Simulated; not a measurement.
Values are calculated unless marked as measured or tabulated.
Q: All-electron atom: neutral seaborgium in [Rn] 5f14 6d4 7s2. Level of theory: scalar-relativistic Kohn-Sham, LDA (Slater exchange, VWN5 correlation), spin-polarised, spherical densities, finite nucleus; open shells are filled with parallel spins first (spin-orbit coupling, left out, can overturn this in heavy ions); Fermi nuclear charge, rms radius 5.97 fm (estimated from 0.836 A^(1/3) + 0.57 fm); hard spherical wall at 4 bohr (a radial shooting solver on a logarithmic mesh with Libxc functionals). Some entries of the table are withheld. Estimate them.

orbital,occ.,eigenvalue (hartree),<r^2> (bohr^2),<1/r> (bohr^-1)
1s down,1,-6084.699,0.0001704,163.0
1s up,1,-6084.699,0.0001704,163.0
2s up,1,-1205.857,0.002495,38.53
2s down,1,-1205.854,0.002495,38.53
2p up,3,-940.3587,0.002456,29.09
2p down,3,-940.3558,0.002456,29.09
3s up,1,-317.6295,0.01611,13.92
3s down,1,-317.6282,0.01611,13.92
3p up,3,-246.1420,0.01855,11.34
3p down,3,-246.1407,0.01855,11.34
3d up,5,-197.3869,0.01570,10.31
3d down,5,-197.3848,0.01570,10.31
4s up,1,-87.35107,0.07237,6.106
4s down,1,-87.34845,0.07237,6.106
4p up,3,-64.15155,0.08885,5.112
4p down,3,-64.14898,0.08885,5.112
4d up,5,-45.58565,0.09579,4.594
4d down,5,-45.58270,0.09579,4.595
4f up,7,-27.54417,0.08824,4.249
4f down,7,-27.54144,0.08824,4.249
5s up,1,-20.95906,0.2858,2.870
5s down,1,-20.95335,0.2858,2.870
5p up,3,-13.34790,0.3766,2.393
5p down,3,-13.34259,0.3766,2.393
5d up,5,-6.78200,0.4970,2.024
5d down,5,-6.77592,0.4964,2.025
6s up,1,-3.04493,1.317,1.238
6s down,1,-3.01269,1.304,1.245
6p up,3,-1.22855,2.173,0.9353
6p down,3,-1.17003,2.141,0.9445
5f up,7,-0.78984,0.9040,1.512
5f down,7,-0.77258,0.8873,1.521
7s up,1,0.05222,5.918,0.5303
6d up,4,0.11203,4.328,0.6210
7s down,1,0.12485,5.975,0.5253
6d down,0,0.19026,4.344,0.6221
7p up,0,0.55529,6.808,0.5168
7p down,0,0.61446,6.872,0.5111
6f up,0,1.01201,(1),0.4770
6f down,0,1.07978,(2),0.4698
7d up,0,(3),(4),0.5844
7d down,0,(5),(6),0.5860

A: 
(1) 6f up <r^2> (bohr^2): 6.759
(2) 6f down <r^2> (bohr^2): 6.838
(3) 7d up eigenvalue (hartree): 1.36059
(4) 7d up <r^2> (bohr^2): 6.587
(5) 7d down eigenvalue (hartree): 1.41240
(6) 7d down <r^2> (bohr^2): 6.591

Run time: the calculation behind this took 0.44 s on one thread (processor not recorded).
